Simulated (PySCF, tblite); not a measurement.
Isomers of C7H8N (doublet state), one GFN2-xTB conformer each. Single-point energies are computed at B3LYP/pcH-1 (PySCF, gas phase, no added dispersion term), electronic only. GFN2-xTB treats the open shell by occupation alone, and not every SCF solution was tested for stability.

```json
{"SMILES": "N[CH]c1ccccc1", "GFN2-xTB relative energy (kJ/mol)": "0.0"}
{"SMILES": "C#C[C@@H]1C=[C]CN1C", "GFN2-xTB relative energy (kJ/mol)": "343.4"}
{"SMILES": "C#C[C@@H]1[CH]CN=CC1", "GFN2-xTB relative energy (kJ/mol)": "244.9"}
{"SMILES": "[CH2]Cc1ccccn1", "GFN2-xTB relative energy (kJ/mol)": "78.4"}
{"SMILES": "C#C[C]1CC=NCC1", "GFN2-xTB relative energy (kJ/mol)": "168.3"}
{"SMILES": "N#C[C@H]1C[C]=CCC1", "GFN2-xTB relative energy (kJ/mol)": "190.5"}
```

Conformers: `[NH2:1][CH:2][c:3]1[cH:4][cH:5][cH:6][cH:7][cH:8]1` (doublet state) with N1–C2–C3–C4 177°; `[CH:1]#[C:2][C@@H:3]1[CH:4][CH2:5][N:6]=[CH:7][CH2:8]1` (doublet state) with C2–C3–C4–C5 -178°, C3–C4–C5–N6 38°, C4–C5–N6–C7 -8°, N6–C7–C8–C3 -20°; `[CH2:1][CH2:2][c:3]1[cH:4][cH:5][cH:6][cH:7][n:8]1` (doublet state) with H–C1–C2–C3 80° and -82°, C1–C2–C3–C4 84°; `[CH:1]#[C:2][C:3]1[CH2:4][CH:5]=[N:6][CH2:7][CH2:8]1` (doublet state) with C2–C3–C4–C5 -129°, C3–C4–C5–N6 -10°, C5–N6–C7–C8 -19°, N6–C7–C8–C3 47°; `[N:1]#[C:2][C@H:3]1[CH2:4][C:5]=[CH:6][CH2:7][CH2:8]1` (doublet state) with C2–C3–C4–C5 167°, C3–C4–C5–C6 -15°, C5–C6–C7–C8 -15°, C6–C7–C8–C3 47°.

**Question.** What does B3LYP/pcH-1 give for the same structures?

**Answer.** 
```
              SMILES  B3LYP/pcH-1 E (Eh)  B3LYP/pcH-1 (kJ/mol)  GFN2-xTB (kJ/mol)  point group
       N[CH]c1ccccc1          -326.30181                   0.0                0.0            –
      [CH2]Cc1ccccn1          -326.26684                  91.8               78.4           C1
  N#C[C@H]1C[C]=CCC1          -326.22867                 192.0              190.5           C1
      C#C[C]1CC=NCC1          -326.20883                 244.1              168.3           C1
C#C[C@@H]1[CH]CN=CC1          -326.18255                 313.1              244.9           C1
 C#C[C@@H]1C=[C]CN1C          -326.13178                 446.4              343.4           C1
```

Both levels put the same isomer lowest; measured from each level's own lowest isomer, the values differ by up to 103.0 kJ/mol (C#C[C@@H]1C=[C]CN1C: 343.4 against 446.4). As drawn, the lowest has an N–H bond, which the highest lacks.

**Question.** What happens when harmonic zero-point energies from GFN2-xTB frequencies are added?

**Answer.** 
| SMILES | ZPE (kJ/mol) | electronic (kJ/mol) | with ZPE (kJ/mol) |
| --- | --- | --- | --- |
| N[CH]c1ccccc1 | 336.7 | 0.0 | 0.0 |
| [CH2]Cc1ccccn1 | 331.5 | 91.8 | 86.5 |
| N#C[C@H]1C[C]=CCC1 | 338.2 | 192.0 | 193.5 |
| C#C[C]1CC=NCC1 | 331.4 | 244.1 | 238.8 |
| C#C[C@@H]1[CH]CN=CC1 | 328.3 | 313.1 | 304.7 |
| C#C[C@@H]1C=[C]CN1C | 328.4 | 446.4 | 438.0 |

The zero-point energies span 9.9 kJ/mol. The order is unchanged.

Wall-clock times with 16 atoms in the input: PySCF (6 runs), 58 to 84 s each. They ran on one thread of various Arm Neoverse and Intel Xeon processors. The hosts were shared with other jobs.
